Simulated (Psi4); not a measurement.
BaF (SMILES [F][Ba+]), charge +1, singlet, at a GFN2-xTB geometry (such geometries of metal compounds can be far from the true shape) (core potentials on Ba).

Here is a job for Psi4.
```
memory 2 GB

molecule mol {
1 1
  Ba   -0.000000   -0.000000   -0.325436
  F     0.000000    0.000000    2.024934
}

set basis def2-svp
set reference rks

energy('b3lyp5')
print_variables()
```

### Question
What does this run give for the nuclear repulsion energy, total energy, number of basis functions?

### Answer

| Property | Value |
|---|---|
| nuclear repulsion energy | 20.2632 Eh |
| total energy | -125.038850 Ha |
| number of basis functions | 44 |
